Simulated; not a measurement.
Born–Oppenheimer molecular dynamics of C₅H₁₅Al (21 atoms, charge 0, multiplicity 1). It starts at the highest image of a converged band, a first-order saddle point between two minima.

Computed with RKS PBE/6-31G* in the program.

```yaml
ensemble: NVE (velocity Verlet)
time_step: 0.5 fs
steps_asked: 200
starting_velocities_drawn_for: 100 K
seed: 2161
```

First frame:

```xyz
21
Properties=species:S:1:pos:R:3
Al 0.106 -0.482 -0.051
C -0.141 -0.380 2.104
H -1.179 -0.338 2.473
H 0.478 -0.936 2.830
H 0.252 0.658 2.120
C 2.031 -0.323 -0.503
H 2.599 -1.037 0.124
H 2.194 -0.655 -1.547
C 2.602 1.100 -0.323
H 3.679 1.153 -0.572
H 2.088 1.835 -0.970
H 2.498 1.458 0.718
C -1.491 0.317 -0.915
H -2.393 -0.082 -0.412
H -1.499 1.405 -0.705
C -1.594 0.087 -2.438
H -2.488 0.571 -2.873
H -0.717 0.490 -2.975
H -1.656 -0.988 -2.685
H -0.244 -2.188 0.320
H -0.233 -1.582 1.191
```

Question: How far do the bonds stretch over the last three quarters of this one trajectory? (Pairs bonded in most of those frames.)

Answer: 
| bond | mean (Å) | spread (Å) | shortest | longest |
| --- | --- | --- | --- | --- |
| Al1–C6 | 1.998 | 0.038 | 1.93 | 2.05 |
| Al1–C13 | 1.982 | 0.035 | 1.92 | 2.03 |
| Al1–H20 | 1.621 | 0.047 | 1.55 | 1.69 |
| C2–H3 | 1.102 | 0.028 | 1.06 | 1.15 |
| C2–H4 | 1.103 | 0.037 | 1.02 | 1.18 |
| C2–H5 | 1.108 | 0.037 | 1.04 | 1.17 |
| C2–H21 | 1.124 | 0.092 | 0.98 | 1.28 |
| C6–H7 | 1.112 | 0.005 | 1.10 | 1.12 |
| C6–H8 | 1.115 | 0.003 | 1.11 | 1.12 |
| C6–C9 | 1.547 | 0.013 | 1.53 | 1.57 |
| C9–H10 | 1.107 | 0.007 | 1.09 | 1.12 |
| C9–H11 | 1.106 | 0.020 | 1.08 | 1.14 |
| C9–H12 | 1.106 | 0.007 | 1.09 | 1.12 |
| C13–H14 | 1.105 | 0.011 | 1.09 | 1.12 |
| C13–H15 | 1.104 | 0.004 | 1.10 | 1.11 |
| C13–C16 | 1.553 | 0.009 | 1.54 | 1.57 |
| C16–H17 | 1.107 | 0.011 | 1.09 | 1.12 |
| C16–H18 | 1.110 | 0.005 | 1.10 | 1.12 |
| C16–H19 | 1.108 | 0.008 | 1.09 | 1.12 |

Mean temperature of the second half: 423 K. The conserved energy stayed within 0.24 meV per atom of its start (net change -0.11 meV per atom), so the integration is sound. The kinetic energy rose, since the run started high on the potential surface and went downhill. It ends in pieces (C4H11Al + CH4), so much of that is their flight and rotation, not heat. A run of 0.1 ps of so small a system gives no equilibrium averages. The orbitals stay closed-shell, which can raise the energy where a bond breaks towards radicals; this wasn't checked here.

Time of the run: 6.3 min on 4 threads of Arm Neoverse V2 (shared host), peak memory 0.2 GiB.
